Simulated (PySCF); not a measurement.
Vertical excitation energies

TeF2Me2, C₂H₆F₂Te.
SMILES: `C[Te](C)(F)F`

The calculation used TDDFT B3LYP/def2-SVPD, vertical, gas phase, core orbitals frozen in the response, def2 core potentials past Kr (PySCF). Geometry: PBE0-D3(BJ)/def2-SVP; no solvent, vibrations or thermal averaging. Spin–orbit coupling is left out.

What does the calculation give for the low-lying excited states?

```
state  E (eV)  E (hartree)       f  main configurations (H = HOMO, L = LUMO)
   S1    6.24       0.2295   0.117                                 H→L (96%)
   S2    6.80       0.2498   0.039                               H→L+1 (93%)
   S3    6.98       0.2566   0.026                  H→L+2 (58%), H-1→L (40%)
   S4    7.20       0.2646   0.142                  H-1→L (53%), H→L+2 (35%)
   S5    7.40       0.2720  0.0043                               H-2→L (97%)
   S6    7.49       0.2754  0.0001                             H-1→L+1 (97%)
   S7    7.57       0.2781   0.033                               H→L+3 (91%)
   S8    7.71       0.2835  0.0001                               H-4→L (99%)
   S9    7.75       0.2849  0.0005                               H-3→L (93%)
  S10    8.10       0.2976   0.058                H-1→L+2 (50%), H→L+4 (42%)
```

Triplets, Tamm–Dancoff:

```json
{"state": "T1", "E (eV)": "5.18", "λ (nm)": "239.5", "main configurations (H = HOMO, L = LUMO)": "H→L (96%)"}
{"state": "T2", "E (eV)": "5.93", "λ (nm)": "209.2", "main configurations (H = HOMO, L = LUMO)": "H→L+1 (94%)"}
{"state": "T3", "E (eV)": "6.28", "λ (nm)": "197.5", "main configurations (H = HOMO, L = LUMO)": "H-1→L (69%), H→L+2 (21%)"}
{"state": "T4", "E (eV)": "6.73", "λ (nm)": "184.3", "main configurations (H = HOMO, L = LUMO)": "H→L+2 (70%), H-1→L (25%)"}
```

The lowest singlet lies at 6.24 eV (199 nm, vacuum ultraviolet) and is of moderate strength; its leading configuration is HOMO→LUMO (96%). The strongest level in the table is S4 at 7.20 eV (172 nm, f = 0.142). Löwdin shares by element: HOMO tellurium 41%, fluorine 37%, carbon 9% or more; LUMO tellurium 59%, carbon 24% (atoms not listed hold the other 17%). Weighted by f, the mean energy of these states is 7.04 eV. The listed states span 1.85 eV, and the widest gap between neighbours is 0.55 eV (S1 to S2). Orbital energies (eV): HOMO-3 -10.03, HOMO-2 -9.66, HOMO-1 -9.15, HOMO -8.13, LUMO -1.23, LUMO+1 -0.40, LUMO+2 -0.17. All these states lie below the vertical ionisation energy of 10.41 eV (ΔSCF). Only the lowest 10 singlets were computed, as vertical energies without vibronic structure.

Time: 76 s of wall time. Hardware: Arm Neoverse V1, one thread, no GPU, on a shared host.
